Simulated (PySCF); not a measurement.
# Cost of response and excited-state runs on `C[C@@H]1C[C@@H](O)[C@@H]1OC=O`, C₆H₁₀O₃

Cartesian coordinates in Å; atom numbers follow the order of the lines, from 1:
```xyz
19

C    -1.291   -1.471   -0.448
C    -0.816   -0.416    0.535
C    -1.402    0.987    0.285
C    -0.061    1.425   -0.345
O     0.480    2.656    0.006
C     0.593    0.147    0.226
O     1.381   -0.590   -0.698
C     2.519   -1.103   -0.271
O     2.977   -1.032    0.831
H    -2.347   -1.676   -0.287
H    -0.733   -2.395   -0.310
H    -1.149   -1.131   -1.470
H    -0.927   -0.786    1.556
H    -2.269    1.028   -0.367
H    -1.617    1.531    1.203
H    -0.077    1.405   -1.436
H     0.541    2.719    0.966
H     1.187    0.337    1.126
H     3.004   -1.626   -1.112
```

PySCF with density fitting, on 1 thread of an Arm Neoverse N1, shared host. Command: `OMP_NUM_THREADS=1 python excited_run.py task.json out`

(1) How long does this run take, and how much memory?
- excited states, wB97X-D/def2-SVP; Tamm-Dancoff; spin-orbit couplings; 8 states; 6 triplets; quadratic response for 4 states; writes grids

Answers

(1) 
```csv
run,level,basis functions,wall time,peak memory (GiB)
excited states,wB97X-D/def2-SVP,176,78 s,0.84
```
Times from a shared host are rough.
